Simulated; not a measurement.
Correlation energies from several functionals, in hartree. Species: Rf3+ [Rn] 5f14 7s1; Te+ [Kr] 4d10 5s2 5p3; Al2+ [Ne] 3s1; Au+ [Xe] 4f14 5d10; P [Ne] 3s2 3p3. Method: non-relativistic Kohn-Sham, exchange-only PBE, spin-polarised, spherical densities, point nucleus; computed with a radial shooting solver on a logarithmic mesh with Libxc functionals. Every spin shell is full or empty, so the densities are truly spherical. Functionals are evaluated on that one density, not self-consistently.

functional,Rf3+,Te+,Al2+,Au+,P
PW92,-11.071,-4.8942,-0.87668,-8.1706,-1.1114
PZ,-11.086,-4.8910,-0.87354,-8.1768,-1.1067
PBE,-6.6640,-2.7323,-0.39164,-4.8122,-0.52306
PBEsol,-7.4135,-3.0920,-0.46359,-5.3839,-0.61438
P86,-7.4542,-3.0992,-0.44052,-5.4013,-0.59417
OP (B88),-5.5960,-2.5010,-0.43125,-4.1822,-0.54225
TPSS,-6.6589,-2.7329,-0.39313,-4.8098,-0.52826
revTPSS,-6.7031,-2.7656,-0.40306,-4.8496,-0.54325
SCAN,-6.7311,-2.7291,-0.38977,-4.8447,-0.52279

Time and hardware: 5 timed runs behind this took 0.11 to 0.35 s of wall time each (median 0.23 s), on one thread (processor not recorded).
